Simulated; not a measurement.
Compare A (`OB1C=C1[SiH3]`) with its isomer B (`B/C=C1\O[SiH2]1`).

Isolated molecules relaxed with PBE0-D4/def2-TZVP; ΔE leaves out vibrations. CCSD(T)/CBS is the MP2 limit (def2-TZVPP, def2-QZVPP) plus CCSD(T) − MP2 in def2-TZVPP, frozen cores. DFT in def2-TZVPP. B3LYP here is the variant with VWN-RPA as its local correlation; programs differ in this. Each species was taken in one conformer, which may not be the lowest.

Q: Which is lower in electronic energy at CCSD(T)/CBS, and by how much? (An estimate is asked.)

A: the program gave: A, by 147.2 kJ/mol.

Q: Give E(B) − E(A) in kJ/mol with r2SCAN-D4, CCSD(T)/def2-TZVPP, B2PLYP, MP2/def2-TZVPP, B3LYP, PBE-D4, HF/def2-TZVPP. (Best estimate.)

A: Computed: r2SCAN-D4 135.8, CCSD(T)/def2-TZVPP 146.0, B2PLYP 140.8, MP2/def2-TZVPP 148.7, B3LYP 138.7, PBE-D4 130.2, HF/def2-TZVPP 170.6. None reverses the order clearly.

Q: Does the order hold for the free energy at 298.15 K (harmonic terms from PBE0-D4)? (An estimate is asked.)

A: The calculation gave: Yes: G(B) − G(A) = +147.6 kJ/mol, for one conformer each.

Largest T1 diagnostic: 0.016.

From r2SCAN to r2SCAN0 (25 % exact exchange), in def2-TZVPP and without D4, E(B) − E(A) moves by +15.2 kJ/mol. Leaving LDA and LC-ωPBE aside and taking each functional with its dispersion term where it has one, the values, not all of them listed here, spread over 31.8 kJ/mol, from BLYP-D4 to BHLYP-D4. LDA lies +5.5 kJ/mol from PBE without D4.

Wall-clock times of runs on species here (10 atoms): BLYP-D4/def2-TZVPP single point (2 runs), 3 to 3.5 s each; PBE0-D4/def2-TZVPP single point (2 runs), 3.4 to 4.6 s each; MP2/def2-QZVPP single point (2 runs), 30 to 34 s each; CCSD(T)/def2-TZVPP single point (2 runs), 7.2 to 9.5 min each. They ran on 2 threads of Arm Neoverse V2. The hosts were shared with other jobs. The program was a development build.
